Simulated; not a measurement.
Consider the cleavage of the Si–B bond: `COB[SiH2][SiH3]` + H–F → `F[SiH2][SiH3]` + `BOC`.

Calculated with an electronic-structure code (gas phase, PBE0-D4/def2-TZVP geometries, no zero-point term in ΔE). CCSD(T)/CBS adds triple-zeta CCSD(T) − MP2 to the extrapolated MP2 energy (def2 sets, frozen cores). This one scheme is used for every species. Each species was taken in one conformer, which may not be the lowest.

`COB[SiH2][SiH3]`:

Z-matrix (Å, degrees):
```
C
O 1 1.416
H 1 1.093 2 111.1
H 1 1.091 2 108.7 3 -120.8
H 1 1.091 2 108.7 3 120.9
B 2 1.340 1 122.6 3 0.4
Si 6 2.021 2 118.6 1 177.4
H 6 1.208 2 119.1 1 -0.1
Si 7 2.344 6 108.4 2 -98.0
H 7 1.491 6 113.2 2 22.2
H 7 1.492 6 111.1 2 144.3
H 9 1.488 7 111.6 6 -179.5
H 9 1.489 7 110.3 6 60.1
H 9 1.489 7 110.3 6 -59.1
```

H–F:

Z-matrix (Å, degrees):
```
F
H 1 0.920
```

`F[SiH2][SiH3]`:

Z-matrix (Å, degrees):
```
Si
Si 1 2.343
F 1 1.607 2 109.8
H 1 1.486 2 111.3 3 -119.2
H 1 1.486 2 111.3 3 119.2
H 2 1.489 1 108.2 3 179.8
H 2 1.487 1 110.7 3 60.5
H 2 1.487 1 110.7 3 -60.8
```

`BOC`:

Z-matrix (Å, degrees):
```
C
O 1 1.413
H 1 1.092 2 108.8
H 1 1.092 2 108.9 3 118.3
H 1 1.094 2 111.3 3 -120.8
B 2 1.339 1 122.3 3 121.0
H 6 1.196 2 116.9 1 180.0
H 6 1.204 2 120.2 1 0.0
```

| species | SCS-MP2/def2-TZVPP energy (Eh) |
| --- | --- |
| `COB[SiH2][SiH3]` | -721.39710 |
| H–F | -100.33020 |
| `F[SiH2][SiH3]` | -680.85162 |
| `BOC` | -140.92995 |

(1) Work out ΔE.

Largest T1 diagnostic among the species: 0.015.

## Answers

(1) ΔE = (-680.85162) + (-140.92995) − (-721.39710) − (-100.33020) = -0.05427 Eh = -1.48 eV. CCSD(T)/CBS gives -1.36 eV.

In def2-TZVPP, CCSD(T) changes the Hartree–Fock value by +0.39 eV (the triples alone add +0.06 eV) and MP2 changes it by +0.35 eV. The D4 term adds +0.09 eV with B3LYP and +0.05 eV with PBE0; it sums over pairs of atoms, weighted by their polarisabilities, and B3LYP, whose exchange is more repulsive, gets the larger term. From PBE to PBE0 (25 % exact exchange), in def2-TZVPP and without D4, ΔE moves by −0.05 eV.

B3LYP here is the variant with VWN-RPA as its local correlation; programs differ in this.

Wall times of runs on species here (2 to 14 atoms): PBE0-D4/def2-TZVPP single point (4 runs), 0.15 to 4.1 s each; PBE0-D4/def2-TZVP relaxation (4 runs), 0.76 to 29 s each; CCSD(T)/def2-TZVPP single point (4 runs), 0.25 s to 16 min each; PBE0-D4/def2-TZVP vibrational analysis (3 runs), 1.2 to 40 s each. They ran on 2 to 4 threads of Arm Neoverse V1 or Arm Neoverse V2 (where recorded). Some hosts were shared with other jobs. The program was a development build.
